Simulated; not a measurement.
# One molecule, several partners

CH₃NO (SMILES NC=O) beside different partners, each pair relaxed from a docking trial to one local arrangement, named by its closest contact against the van der Waals radii; a more strongly bound one may exist. Pairs that react, share a proton or have a doubtful reference are left out. Counterpoise interaction energies from the frozen fragments; negative means bound. Gas-phase electronic energies, without zero-point energy, by CCSD(T) at an estimated basis limit (MP2 extrapolated from triple and quadruple zeta, plus CCSD(T) − MP2 in triple zeta); the program, def2-TZVPPD and QZVPPD, frozen cores, on PBE0-D4/def2-TZVP (TZVPD for anions) structures. Extrapolation: Hartree–Fock as exp(−7.88 √X), correlation as X^−2.97.

```json
{"partner": "Br⁻", "closest contact, atom of CH₃NO first (Å)": "H···Br 2.26", "interaction energy (kcal/mol)": "?"}
{"partner": "Cl⁻", "closest contact, atom of CH₃NO first (Å)": "H···Cl 2.05", "interaction energy (kcal/mol)": "-23.84"}
{"partner": "HF", "closest contact, atom of CH₃NO first (Å)": "O···H 1.61", "interaction energy (kcal/mol)": "-11.90"}
{"partner": "NH₃", "closest contact, atom of CH₃NO first (Å)": "H···N 2.03", "interaction energy (kcal/mol)": "-6.68"}
{"partner": "SiH₄", "closest contact, atom of CH₃NO first (Å)": "N···Si 3.48", "interaction energy (kcal/mol)": "-1.47"}
```

**Question.** What is the interaction energy with Br⁻? (To be estimated.)

**Answer.** Computed: -20.89 kcal/mol. It counts from the two fragments frozen as in the pair.

**Question.** Which of these pairs would not bind at these structures without electron correlation? (A judgement: the text doesn't fix the answer.)

**Answer.** By the calculation: SiH₄: the Hartree–Fock interaction is repulsive at this distance, so correlation does the binding there; at its own, longer distance Hartree–Fock may still bind a polar pair.

T1 diagnostic: at most 0.017. The filled d shells of Br are correlated in sets not built for that, so values that involve them are less sure.

For scale, one of the runs: CCSD(T)/def2-TZVPPD, 281 basis functions, launched by `dft run in.yaml --threads 4 --pin off --events-out ev --progress --plain --max-ram 9574MiB`. Hardware: 4 CPU threads of an Intel Xeon Platinum 8488C, shared host. Wall time 110 s; peak host memory 8.1 GiB.
